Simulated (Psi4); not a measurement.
Input for Psi4:
```
memory 2 GB

molecule mol {
1 1
  C    -1.728995    0.636489   -0.054494
  C    -0.576655    0.187998    0.185136
  C     0.669524   -0.300407    0.472681
  C     1.591701   -0.520324   -0.499252
  H    -2.595569    0.016892   -0.270787
  H    -1.984917    1.692840   -0.070609
  H     0.893417   -0.506518    1.515307
  H     1.381736   -0.319412   -1.540836
  H     2.571881   -0.906340   -0.257496
}

set basis def2-tzvpd
set reference rhf

energy('scf')
print_variables()
```

Task: What does this run give for the number of basis functions, nuclear repulsion energy, total energy?

Result: 
```json
{
  "number_of_basis_functions": "193",
  "nuclear_repulsion_energy": "97.1408 Eh",
  "total_energy": "-154.0899 Eh"
}
```
